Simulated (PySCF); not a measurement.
Two species compared at the same levels of theory.

First species: C₂H₁₀BP.
InChI=1S/C2H10BP/c1-4(2)3/h4H,1-3H3

Second species: C3HCl2NO.
SMILES: `o1c(Cl)cnc1Cl`

Levels: B3LYP/def2-SVPD for dipole moment, HOMO energy, LUMO energy, HOMO–LUMO gap, static isotropic polarisability and electronic spatial extent ⟨r²⟩ about the centre of nuclear charge; TDDFT B3LYP/def2-SVPD for lowest singlet excitation; PBE0-D3(BJ)/def2-SVP for rotational constant A and rotational constant C. Geometries: PBE0-D3(BJ)/def2-SVP. Each structure is a single optimised conformer of the isolated species, non-relativistic unless stated. Electronic properties by PySCF.

Values for the first species:

| Item | Value |
| --- | --- |
| Dipole moment | 5.00 D |
| HOMO energy | -7.94 eV |
| LUMO energy | -0.06 eV |
| HOMO–LUMO gap | 7.88 eV |
| Lowest singlet excitation | 7.08 eV |
| Static isotropic polarisability | 71.7 au |
| Electronic spatial extent ⟨r²⟩ about the centre of nuclear charge | 478 bohr² |
| Rotational constant A | 5.874 GHz |
| Rotational constant C | 3.264 GHz |

Task: Estimate the same properties for the second species, and the change in each.

Result: 
| property | first | second | second less first |
| --- | --- | --- | --- |
| dipole moment | 5.00 D | 1.11 D | -3.89 D |
| HOMO energy | -7.94 eV | -7.11 eV | +0.83 eV |
| LUMO energy | -0.06 eV | -1.07 eV | -1.01 eV |
| HOMO–LUMO gap | 7.88 eV | 6.04 eV | -1.84 eV |
| lowest singlet excitation | 7.08 eV | 5.69 eV | -1.39 eV |
| static isotropic polarisability | 71.7 au | 72.4 au | +0.7 au |
| electronic spatial extent ⟨r²⟩ about the centre of nuclear charge | 478 bohr² | 1178 bohr² | +700 bohr² |
| rotational constant A | 5.874 GHz | 5.814 GHz | -0.060 GHz |
| rotational constant C | 3.264 GHz | 0.842 GHz | -2.422 GHz |

On the first: The principal polarisabilities are 63.3, 72.4 and 79.2 au; their mean is the isotropic value. The 10 singlets span 7.08 to 8.12 eV, and their oscillator strengths add up to 0.28.

On the second: S1 lies 0.35 eV below the HOMO–LUMO gap; its leading configuration is HOMO→LUMO, weight 0.96. The polarisability is 10.73 Å³ as a volume (1 au = 0.148185 Å³), or 1.06 au for each of the 68 electrons.

Wall time of the runs with 8 to 14 atoms in the input: PBE0-D3(BJ)/def2-SVP geometry optimisation (2 runs), 18 s each; TDDFT B3LYP/def2-SVPD (2 runs), 15 to 73 s each. They ran on one thread of Arm Neoverse V1 or Intel Xeon 6975P-C. This isn't a like-for-like benchmark. The hosts were shared with other jobs.
